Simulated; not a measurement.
Reactions of CH5AlOSiTe, SMILES `O=C[Te][SiH2][AlH2]`.

Calculated with an electronic-structure code (gas phase, PBE0-D4/def2-TZVP geometries, no zero-point term in ΔE). CCSD(T)/CBS is the MP2 limit (def2-TZVPP, def2-QZVPP) plus CCSD(T) − MP2 in def2-TZVPP, frozen cores. This one scheme is used for every species. Elements past krypton have def2 core potentials. For Se, Te outer-core shells are correlated without core-valence functions, which leaves a few kJ/mol of doubt a bond. Scalar relativity is left out up to krypton. Each species was taken in one conformer, which may not be the lowest. Close contacts that the SMILES don't draw, and that count in the energies: Al···Te 2.86 Å in `O=C[Te][SiH2][AlH2]`; H···Al 1.82 Å in `[AlH2][SiH2][O][AlH][SiH3]`.

Problem. Order these by ΔE at CCSD(T)/CBS, lowest first. (Best estimate.)
A. `O=C[Te][SiH2][AlH2]` + CH₃OH → `CO[SiH2][AlH2]` + `O=C[TeH]`
B. `O=C[Te][SiH2][AlH2]` + `N=C[SeH]` → `[AlH2]/[N]=C\[SeH]` + `O=C[Te][SiH3]`
C. `O=C[Te][SiH2][AlH2]` + NH₃ → `N[SiH2][AlH2]` + `O=C[TeH]`
D. `O=C[Te][SiH2][AlH2]` + `[OH][AlH][SiH3]` → `[AlH2][SiH2][O][AlH][SiH3]` + `O=C[TeH]`
E. `O=C[Te][SiH2][AlH2]` + `FC[SiH2][SiH3]` → `F[CH]([AlH2])[SiH2][SiH3]` + `O=C[Te][SiH3]`

Solution. B (-0.67 eV), D (-0.56 eV), A (+0.16 eV), E (+0.45 eV), C (+0.64 eV).

Largest T1 diagnostic: 0.016, for `O=C[TeH]`.

Wall-clock times of runs on species here (4 to 13 atoms): PBE0-D4/def2-TZVPP single point (13 runs), 0.46 to 7 s each; CCSD(T)/def2-TZVPP single point (13 runs), 1.6 s to 15 min each. They ran on 2 to 4 threads of various AMD EPYC and Arm Neoverse processors (where recorded). Some hosts were shared with other jobs. The program was a development build.
